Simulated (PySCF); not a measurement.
Electron correlation in At(3+) (astatine, charge +3)

[Xe] 4f14 5d10 6s2 6p2, high-spin 3P determinant. Calculation: PySCF 2.14, in def2-SVP with the def2 core potential (60 electrons); scalar relativity through the core potential. Frozen: 5s2 5p6 5d10; 4 electrons correlated.

MP2 pair energies summed by pair of shells (mhartree):

| pair | energy | share (%) |
| --- | --- | --- |
| 6s-6p | -15.99 | 61.1 |
| 6s-6s | -7.64 | 29.2 |
| 6p-6p | -2.55 | 9.7 |

Total MP2 correlation energy: -26.18 mhartree.

Same-spin part -4.39 and opposite-spin part -21.78 mhartree; SCS-MP2 scales them by 1/3 and 6/5 to -27.60 mhartree.

```
  level  correlation energy (mhartree)
   CCSD                         -35.23
    (T)                          -0.19
CCSD(T)                         -35.42
```

Diagnostics: T1 = 0.0045, D1 = 0.0099, largest double amplitude 0.071.

Spin-orbit coupling is strong in this species (close to jj coupling), so the high-spin LS determinant is a model state, not a physical level.

Cost of the coupled-cluster step: 0.08 s of wall time on 1 thread of Neoverse-V2 (shared host), for 4 correlated electrons.

Spin-orbit coupling is strong in this species, so the high-spin LS determinant is a model state.
